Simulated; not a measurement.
Reaction (isomerisation): `NCC([SiH3])S` → `CN[SiH](C)S`

Program: an electronic-structure code. Geometries: PBE0-D4/def2-TZVP. ΔE: electronic, gas phase. CCSD(T)/CBS is the MP2 limit (def2-TZVPP, def2-QZVPP) plus CCSD(T) − MP2 in def2-TZVPP, frozen cores. DFT in def2-TZVPP. Each species was taken in one conformer, which may not be the lowest.

CCSD(T)/CBS gives -48.0 kcal/mol.

Problem. Another level gave -47.3 kcal/mol. Which?
A. LDA (SPW92)/def2-TZVPP
B. CAM-B3LYP/def2-TZVPP
C. BHLYP/def2-TZVPP
D. BLYP-D4/def2-TZVPP

Solution. D. BLYP-D4 -47.3, CAM-B3LYP -49.6, LDA (SPW92) -45.2, BHLYP -50.7 kcal/mol.

Largest T1 diagnostic among the species: 0.011.

From BLYP to BHLYP (50 % exact exchange), in def2-TZVPP and without D4, ΔE moves by −1.7 kcal/mol. At CCSD(T), def2-SVP lies +7.2 kcal/mol from the extrapolated value and def2-TZVPP +1.0 kcal/mol. In def2-TZVPP, CCSD(T) changes the Hartree–Fock value by +4.2 kcal/mol (the triples alone add +0.8 kcal/mol) and MP2 changes it by +3.1 kcal/mol.

CCSD(T)/CBS has its own doubt, a few kJ/mol and more with outer-core shells, so smaller differences from it don't rank the levels.

Wall-clock times of runs on species here (14 atoms): BLYP-D4/def2-TZVPP single point (2 runs), 2.2 to 3 s each; CCSD(T)/def2-TZVPP single point (2 runs), 7.1 to 14 min each. They ran on 4 threads of Arm Neoverse V1 or Intel Xeon Platinum 8488C. The hosts were shared with other jobs. The program was a development build.
